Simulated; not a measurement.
Consider the formal exchange of groups at the Si–C bond: `C#C[SiH](OC)OC` + `C=CCOC=O` → `C=CC[SiH](OC)OC` + `C#COC=O`.

Computed with an electronic-structure code on PBE0-D4/def2-TZVP structures; ΔE is electronic, products minus reactants. CBS: MP2 limit from def2 TZ/QZ plus the TZ coupled-cluster correction, frozen cores. This one scheme is used for every species. Each species was taken in one conformer, which may not be the lowest.

```
             level  ΔE (eV)
SCS-MP2/def2-TZVPP     0.95
    MP2/def2-QZVPP     0.91
SCS-MP2/def2-QZVPP     0.96
     MP2/CBS(def2)     0.91
```

(1) What does CCSD(T)/CBS give? (Estimate.)

Largest T1 diagnostic among the species: 0.016.

Answers

(1) The program gave: +0.93 eV. The listed levels differ from it by 0.02, -0.02, 0.03, -0.02 eV.

From PBE to PBE0 (25 % exact exchange), in def2-TZVPP and without D4, ΔE moves by +0.05 eV. The D4 term adds −0.05 eV with B3LYP and −0.03 eV with PBE0; it sums over pairs of atoms, weighted by their polarisabilities, and B3LYP, whose exchange is more repulsive, gets the larger term. In def2-TZVPP, CCSD(T) changes the Hartree–Fock value by −0.14 eV (the triples alone add −0.01 eV) and MP2 changes it by −0.15 eV.

B3LYP here is the variant with VWN-RPA as its local correlation; programs differ in this.

CCSD(T)/CBS has its own doubt, a few kJ/mol and more with outer-core shells, so smaller differences from it don't rank the levels.

Wall times of runs on species here (7 to 20 atoms): PBE0-D4/def2-TZVPP single point (4 runs), 1.6 to 9.5 s each on 2 to 4 threads, plus one NVIDIA H100 GPU for 2 of the runs; PBE0-D4/def2-TZVP vibrational analysis, 1.8 min on 4 threads. The processor was AMD EPYC 7R13 (where recorded). Some hosts and some GPUs were shared with other jobs. The program was a development build.
